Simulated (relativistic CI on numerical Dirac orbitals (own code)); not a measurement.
Calculated at this level of theory: Dirac-Coulomb-Breit CI, separate exchange-only KLI orbitals for each configuration, model QED, unscaled Slater integrals (own radial code, finite nucleus).

The strongest absorption lines from the ground level of an ion, among the configurations computed and to levels below about 602 eV (vacuum wavelength in Å, gf): 20.913 (0.014), 21.003 (0.013), 21.398 (0.013), 21.512 (10), 22.449 (6.4), 22.733 (0.027), 23.205 (0.035), 23.352 (0.9).

(1) Which ion is it?
A. Rg⁵⁵⁺
B. Lv⁵⁸⁺
C. Sg⁵⁰⁺
D. Lv⁶⁰⁺

Results:

(1) D. Lv⁶⁰⁺ has 56 electrons and the ground level 4s²4p⁶4d¹⁰4f¹⁰ ⁵I8; the strongest line goes to 4s²4p⁶4d⁹4f¹¹ ⁵H°7. The pattern of lines fixes the number of electrons, and along that sequence the line energies rise steadily with the charge (about as its square where n changes within one kind of shell, about linearly where n is kept but much faster in heavy ions where fine structure, which grows about as Z⁴, sets the gap, and irregularly where shells cross), which fixes Z. Configurations outside the model, such as inner-shell arrays, can give stronger lines. At this charge energies of transitions that change n are usually good to better than 1 %, and those within a shell (Δn = 0) to a few per cent.

LS names give the leading component of a level, which can be under half, so a name can repeat, a term be missing and a line seem to break the LS rules.

Run time: the run behind this took 1.3 s of wall time on one thread (processor not recorded).
